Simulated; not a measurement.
An input meant for cyclo-(H2SiNMe)2 (C₂H₁₀N₂Si₂) (charge 0, singlet).

```yaml
crystal:
  periodic: [false, false, false]
  atoms:
    - {symbol: Si, position_ang: [0.121033, 0.216663, 1.126740]}
    - {symbol: H, position_ang: [1.154081, -0.373808, 2.138806]}
    - {symbol: H, position_ang: [-0.365872, 1.370759, 1.923536]}
    - {symbol: N, position_ang: [-0.985512, -0.803445, 0.561330]}
    - {symbol: C, position_ang: [-1.729868, -1.553201, 0.869185]}
    - {symbol: Si, position_ang: [-0.123074, -0.317712, -1.111490]}
    - {symbol: H, position_ang: [-1.137901, 0.133390, -2.022772]}
    - {symbol: H, position_ang: [0.497044, -1.445380, -1.894404]}
    - {symbol: N, position_ang: [0.697414, 0.670058, -0.351421]}
    - {symbol: C, position_ang: [1.859878, 1.603233, -0.892090]}
    - {symbol: H, position_ang: [-2.759081, -1.857358, 0.025388]}
    - {symbol: H, position_ang: [-2.524590, -1.262909, 1.688757]}
    - {symbol: H, position_ang: [-1.452252, -2.417444, 1.263193]}
    - {symbol: H, position_ang: [1.646789, 2.190910, -1.825083]}
    - {symbol: H, position_ang: [2.175420, 2.209625, 0.043915]}
    - {symbol: H, position_ang: [2.951609, 1.118577, -1.053941]}
basis:
  gaussian: {orbitals: def2-SVP}
hamiltonian: {xc: {name: wPBEh}}
scf: {omitted_lower_state_checks: [starts]}
relax: {f_tol: 0.0001, max_steps: 2}
```

```sh
$ dft run in.yaml --threads 2 --pin off --events-out ev --progress --plain --max-ram 32768MiB --backend cpu
```

Output, abridged:

```
Functional definition: wPBEh
1541 factors; integrals over basis functions are off by at most 3.0e-4 eV
158 factors; integrals over basis functions are off by at most 1.8e-7 eV
mean field evaluation 1: about -20931.2916 eV, gradient 8.2e1 eV
mean field evaluation 2: about -20902.6774 eV, gradient 1.3e2 eV
mean field evaluation 4: about -20945.4064 eV, gradient 1.1e1 eV
mean field evaluation 8: about -20945.7050 eV, gradient 1.4e-1 eV
mean field evaluation 16: about -20945.7051 eV, gradient 2.3e-5 eV
mean field -20945.70506976 eV, -769.7404638048 hartree, gradient 2.3e-5 eV, S^2 0.000000; 0 other end points of the search recorded, 0 dependent functions left out
reference -20945.70511487 eV, -769.7404654625 hartree; 32, 32 occupied and 110, 110 virtual orbitals, 1541 factors
relax step   1: F+E_penalty+E_count = -20945.70506976 eV  Δ(F+E_penalty+E_count) = +0.000e0 eV  max|allowed force component| = 2.555e1 eV/Å  Δτ_max = 0.0000 Å  (26 SCF iters, accepted)
1541 factors; integrals over basis functions are off by at most 1.0e-3 eV
158 factors; integrals over basis functions are off by at most 1.9e-7 eV
mean field -20952.00311593 eV, -769.9719127325 hartree, gradient 7.8e-5 eV, S^2 0.000000; 0 other end points of the search recorded, 0 dependent functions left out
reference -20952.00316044 eV, -769.9719143682 hartree; 32, 32 occupied and 110, 110 virtual orbitals, 1541 factors
relax step   2: F+E_penalty+E_count = -20952.00311593 eV  Δ(F+E_penalty+E_count) = -6.298e0 eV  max|allowed force component| = 6.638e0 eV/Å  Δτ_max = 0.1963 Å  (30 SCF iters, accepted)
Error: geometry relaxation did not converge after 2 steps: max|allowed force component| = 6.64e0 eV/Å (threshold 1.0e-4). Raise `relax.max_steps` over both its present limit and 2, loosen `relax.f_tol`, or start from a geometry closer to equilibrium. Where this run's directory can be resumed (`checkpoint.write`), a resume goes on for up to `relax.max_steps` more
```

In this input the relaxation is allowed too few steps for its threshold. The SCF steps converged, but the relaxation ran out of steps.

The calculation behind this (16 atoms in its input) lasted 9.5 s of wall time on 2 threads of AMD EPYC 7R13. The host was shared, and the program was a development build.
